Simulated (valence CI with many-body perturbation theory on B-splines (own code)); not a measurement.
# Rg³⁸⁺: what the settings do

Calculated by configuration interaction combined with many-body perturbation theory (CI+MBPT): five valence electrons over a frozen Dirac-Fock core [Xe] 4f14, a basis of 6 s, 6 p, 5 d, 5 f, 1 g functions for each j, with the one-electron correlation potential Σ1, the two-electron term Σ2, the three-electron term Σ3, Breit, model QED; selected CI, second order for the rest, scaled by the run's own slope (own B-spline code, finite nucleus).

No measured spectrum was set against this ion. As an estimate, large intervals hold to a few tenths of a per cent, small ones and those within an open d or f shell to about a per cent. Only levels of the ground parity were solved; by the run's estimate the other parity begins above the list, which can be wrong where configurations are misplaced. The start configuration was taken from a lighter ion of the sequence.

The reference run has the lowest level (5d3/2^4 5d5/2) J=5/2 and an ionisation energy of 1348.53 eV. Its largest variational space holds 10000 state functions.

Levels are named by their leading jj configuration (3d3/2^4 stands for four electrons in 3d with j = 3/2), which in mixed levels can hold well under half, so a name can repeat and another be missing. Letters in brackets count levels of one name in rising energy.

Changed runs:
A. correlating orbitals by l 3 3 3 3 1 → 4 4 2 2 0; highest l with Σ1, explicit Σ2 and valence Breit (higher l get mean screening factors) 3 → 1
B. size limit of the variational space 10000 → 6000
C. scale of Σ1 1 → 0; scale of Σ2 1 → 0; three-electron term on → off
D. box radius (bohr) 4.832 → 0.53 (bad on purpose)

Excitation energies of the reference run in cm⁻¹, and shifts in cm⁻¹:

```csv
Level,Reference,A,B,C
(5d3/2^3 5d5/2^2) J=5/2 [a],264820,-3727,+12,-4747
(5d3/2^3 5d5/2^2) J=7/2 [a],294306,-2854,-20,-2629
(5d3/2^3 5d5/2^2) J=3/2 [a],298432,-4221,-0.3,-3727
(5d3/2^3 5d5/2^2) J=11/2,301993,-1092,+4.2,-1361
(5d3/2^3 5d5/2^2) J=9/2,313337,-2085,+5.7,-1206
(5d3/2^3 5d5/2^2) J=5/2 [b],322283,-3094,+19,-1961
(5d3/2^3 5d5/2^2) J=7/2 [b],332683,-2864,-20,-670
(5d3/2^3 5d5/2^2) J=1/2,332730,-4010,+43,-2200
(5d3/2^3 5d5/2^2) J=3/2 [b],378982,-5596,+4.8,-2187
(5d3/2^2 5d5/2^3) J=5/2 [a],555938,-7611,+33,-8669
(5d3/2^2 5d5/2^3) J=7/2 [a],579699,-6616,-1.3,-6635
(5d3/2^2 5d5/2^3) J=11/2,584701,-4711,+42,-5391
Ionisation energy (eV),1348.53,-1.28,-0.0042,-4.87
```

Run D: It gave no result. The program said: "index 2 is out of bounds for axis 1 with size 2".

Cost: 5 timed runs behind this (1 unconverged or failed) lasted 0.6 s to 1.7 min of wall time each (median 84 s), on one thread of Arm Neoverse V1. The hosts were shared with other jobs.
